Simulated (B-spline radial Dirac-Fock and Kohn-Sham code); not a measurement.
**How the binding energies of Np¹⁵⁺ add up**

System: the Np¹⁵⁺ ion, [Xe] 4f14 5d10; nuclear rms radius 5.7436 fm (A = 237).

Input of the calculation (task.json; shells as n, l, electrons):

```json
{"items": [{
  "Z": 93,
  "q": 15,
  "cfg": [[1, 0, 2], [2, 0, 2], [2, 1, 6], [3, 0, 2], [3, 1, 6], [3, 2, 10], [4, 0, 2], [4, 1, 6], [4, 2, 10], [4, 3, 14], [5, 0, 2], [5, 1, 6], [5, 2, 10]],
  "A": 237,
  "rrms": 5.7436,
  "do": ["binding"]
}]}
```

Run with: `python xray_run.py task.json out`

These are calculated numbers from a radial finite-basis atomic code; the model is Dirac-Fock ΔSCF + Breit + QED. No correlation. Energies are counted from the vacuum level.

All terms are in eV, carry their sign (relaxation lowers the binding energy) and add up to the binding energy; ⟨r⟩ is the mean radius of the orbital in the initial state.

| subshell | −ε (Koopmans) | relaxation | Breit | self-energy | vacuum polarisation | binding energy | ⟨r⟩ (bohr) |
| --- | --- | --- | --- | --- | --- | --- | --- |
| K | 119803.2 | -98.22 | -498.23 | -356.65 | 90.52 | 118940.6 | 0.013 |
| L1 | 22870.1 | -56.01 | -62.18 | -58.72 | 14.39 | 22707.6 | 0.056 |
| L2 | 22044.1 | -61.90 | -102.93 | -5.44 | 1.75 | 21875.5 | 0.045 |
| L3 | 18000.4 | -55.63 | -54.56 | -5.41 | -0.42 | 17884.4 | 0.055 |
| M1 | 6073.8 | -28.82 | -12.38 | -13.82 | 3.37 | 6022.1 | 0.145 |
| M2 | 5698.8 | -30.43 | -20.87 | -1.65 | 0.46 | 5646.3 | 0.136 |
| M3 | 4754.9 | -27.01 | -10.32 | -1.45 | -0.13 | 4715.9 | 0.154 |
| M4 | 4165.5 | -30.72 | -9.13 | 0.86 | -0.15 | 4126.4 | 0.133 |
| M5 | 3976.6 | -29.60 | -6.03 | 0.38 | -0.13 | 3941.2 | 0.139 |
| N1 | 1794.6 | -10.31 | -2.89 | -3.71 | 0.91 | 1778.6 | 0.314 |
| N2 | 1624.0 | -10.47 | -4.96 | -0.38 | 0.12 | 1608.3 | 0.312 |
| N3 | 1372.9 | -8.79 | -2.12 | -0.33 | -0.04 | 1361.7 | 0.348 |
| N4 | 1100.6 | -9.07 | -1.58 | 0.25 | -0.04 | 1090.2 | 0.344 |
| N5 | 1054.3 | -8.58 | -0.83 | 0.13 | -0.04 | 1044.9 | 0.354 |
| N6 | 694.9 | -9.42 | -0.07 | 0.22 | -0.03 | 685.6 | 0.343 |
| N7 | 682.8 | -9.16 | 0.26 | 0.17 | -0.03 | 674.0 | 0.348 |
| O1 | 607.3 | -1.93 | -0.70 | -0.95 | 0.23 | 603.9 | 0.652 |
| O2 | 537.5 | -1.82 | -1.15 | -0.08 | 0.03 | 534.5 | 0.674 |
| O3 | 475.4 | -1.39 | -0.45 | -0.07 | -0.01 | 473.4 | 0.741 |
| O4 | 366.8 | -1.18 | -0.26 | 0.06 | -0.01 | 365.4 | 0.805 |
| O5 | 356.9 | -1.06 | -0.11 | 0.03 | -0.01 | 355.7 | 0.828 |

For the deepest level, K (1s), the Breit terms make up -0.419 % of the binding energy, QED -0.224 % and orbital relaxation -0.083 %.

Spin-orbit splittings: 2p 3991.1 eV, 3p 930.4 eV, 3d 185.2 eV, 4p 246.7 eV, 4d 45.26 eV, 4f 11.51 eV, 5p 61.01 eV, 5d 9.67 eV.

Going to the tabulated ground configuration of the next ion removes an electron from O5 (5d5/2), computed at 355.7 eV. NIST lists 355 ± 3 eV as the ionisation energy of this species (theoretical), -0.72 eV from the computed value, within the stated uncertainty.
